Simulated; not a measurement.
Species: neutral neptunium. Configuration: [Rn] 5f4 6d1 7s2. Method: Dirac Kohn-Sham, PBE, spin-unpolarised, spherical densities, point nucleus; open shells fill j = l - 1/2 first; computed with a radial shooting solver on a logarithmic mesh with Libxc functionals.

Normalised radial functions P(r) = r R(r) (large component), r in bohr:

```
   r/bohr * 6p1/2, o 5f5/2, + 6d3/2 (the largest magnitude, 0.896, reaches the edge; | marks zero, & curves that meet)
  0.00102                             &
 0.001404                             &
 0.001934                             &*
 0.002663                             &*
 0.003668                             &*
 0.005051                             & *
 0.007011                             & *
 0.009656                             &  *
   0.0133                             &   *
  0.01831                             &    *
  0.02522                             o+   *
  0.03473                             o+  *
  0.04782                             |&+
  0.06586                         *   | o+
   0.0907                      *      |   &
   0.1249                        *    | +     o
    0.172                           + |   *       o
   0.2369                        +    |         *  o
   0.3262                         +   |   *    o
   0.4492                  *        o |  +
   0.6186             o *             |       +
    0.852   o                         |   *+
    1.183   o                    +    |                        *
    1.629         o     +             |                          *
    2.243           +     o           |               *
    3.089             +         o     |     *
    4.254                  +       o  |*
    5.858                       +    o*
    8.067                           + &
    11.11                            +&
```

6p1/2: eigenvalue -30.909 eV, 4 radial nodes at r = 0.0514, 0.152, 0.354, 0.800 bohr, <r> = 1.61 bohr, 90 % of the charge inside 2.32 bohr. 5f5/2: eigenvalue -4.287 eV, 1 radial node at r = 0.425 bohr, <r> = 1.40 bohr, 90 % of the charge inside 2.29 bohr. 6d3/2: eigenvalue -2.463 eV, 3 radial nodes at r = 0.150, 0.400, 1.03 bohr, <r> = 3.15 bohr, 90 % of the charge inside 5.03 bohr.

Timing: the calculation behind this took 0.27 s (wall time) on one thread (processor not recorded).
